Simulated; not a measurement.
Relaxation path of AlBH2 (start arrangement: two intended bridges, folded). Calculation: r2SCAN0/def2-TZVP, restricted.

```xyz
4

Al    -0.2372    -0.3110    -1.0250
B     -0.2372    -0.3110     1.0250
H      1.0451    -0.3110     0.0000
H     -0.5706     0.9329     0.0000
```
Charge 0, spin multiplicity 1.

Energy above the end point at the optimiser's evaluations (trial steps that it rejected included):

| evaluation | kcal/mol |
|---|---|
| 1 | 47.95 |
| 2 | 30.92 |
| 3 | 22.80 |
| 4 | 20.24 |
| 5 | 19.16 |
| 6 | 15.18 |
| 8 | 4.68 |
| 9 | 0.80 |
| 10 | 0.58 |
| 11 | 0.01 |
| 12 | 0.00 |
| 13 | 0.00 |

Distances along the way (Å):

```csv
evaluation,Al1–H3,Al1–H4,B2–H3,B2–H4
1,1.64,1.65,1.64,1.65
3,1.87,1.87,1.21,1.21
5,2.17,2.17,1.28,1.28
8,3.00,3.00,1.26,1.26
10,3.00,3.00,1.18,1.18
13,3.06,3.06,1.20,1.20
```

Outcome: the atoms rearrange to a network that is planar, 3 bonds (1 Al with 1 neighbour, 1 B with 3 neighbours), SMILES [BH2][Al]; minimum (C2v). The multiplicity was held at 1; other spin states were not compared, and one may lie lower.
